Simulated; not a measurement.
Ge2+, configuration [Ar] 3d10 4s2. All-electron calculation, Dirac Kohn-Sham, PBE, spin-unpolarised, spherical densities, point nucleus. Program: a radial shooting solver on a logarithmic mesh with Libxc functionals.

Normalised radial functions P(r) = r R(r) (large component), r in bohr:

r	3s1/2	3p3/2	3d5/2
0.005852	0.2226	0.0117	0.0001
0.006651	0.2453	0.0149	0.0001
0.00762	0.2707	0.0192	0.0002
0.00866	0.2956	0.0244	0.0003
0.009922	0.3226	0.0313	0.0004
0.01128	0.3479	0.0395	0.0006
0.01292	0.3739	0.0504	0.0008
0.01468	0.3965	0.0632	0.0012
0.01682	0.4170	0.0800	0.0018
0.01912	0.4313	0.0995	0.0025
0.02191	0.4393	0.1247	0.0037
0.0249	0.4378	0.1533	0.0052
0.02852	0.4238	0.1895	0.0076
0.03242	0.3965	0.2296	0.0107
0.03714	0.3497	0.2789	0.0153
0.04221	0.2867	0.3315	0.0214
0.04836	0.1982	0.3934	0.0303
0.05497	0.0943	0.4559	0.0417
0.06298	-0.0362	0.5243	0.0580
0.07157	-0.1742	0.5869	0.0785
0.082	-0.3295	0.6464	0.1072
0.0932	-0.4737	0.6892	0.1420
0.1068	-0.6106	0.7125	0.1891
0.1214	-0.7081	0.7047	0.2443
0.139	-0.7600	0.6557	0.3156
0.158	-0.7440	0.5638	0.3951
0.181	-0.6451	0.4127	0.4923
0.2058	-0.4699	0.2201	0.5938
0.2357	-0.2023	-0.0314	0.7088
0.2679	0.1090	-0.2989	0.8186
0.307	0.4716	-0.5944	0.9299
0.3489	0.8056	-0.8585	1.0221
0.3997	1.1092	-1.0954	1.0980
0.4543	1.3110	-1.2533	1.1413
0.5205	1.4112	-1.3343	1.1519
0.5915	1.3928	-1.3242	1.1268
0.6777	1.2686	-1.2299	1.0652
0.7703	1.0812	-1.0806	0.9793
0.8825	0.8454	-0.8837	0.8662
1.003	0.6231	-0.6876	0.7471
1.149	0.4149	-0.4918	0.6159
1.306	0.2603	-0.3347	0.4953
1.496	0.1440	-0.2052	0.3767
1.701	0.0747	-0.1192	0.2786
1.948	0.0330	-0.0605	0.1916
2.214	0.0135	-0.0288	0.1270
2.537	0.0045	-0.0115	0.0763
2.883	0.0013	-0.0042	0.0437
3.304	0.0003	-0.0012	0.0220
3.755	0.0001	-0.0003	0.0104
4.302	0.0000	-0.0001	0.0041
4.889	0.0000	0.0000	0.0015
5.601	0.0000	0.0000	0.0004
6.366	0.0000	0.0000	0.0001

3s1/2: eigenvalue -188.39 eV, 2 radial nodes at r = 0.0608, 0.257 bohr, <r> = 0.624 bohr, 90 % of the charge inside 0.934 bohr. 3p3/2: eigenvalue -134.14 eV, 1 radial node at r = 0.232 bohr, <r> = 0.650 bohr, 90 % of the charge inside 1.00 bohr. 3d5/2: eigenvalue -48.951 eV, 0 radial nodes, <r> = 0.734 bohr, 90 % of the charge inside 1.24 bohr.

Cost: the run behind this took 0.14 s on one thread of Arm Neoverse N1. The host was shared with other jobs, which can slow a run.
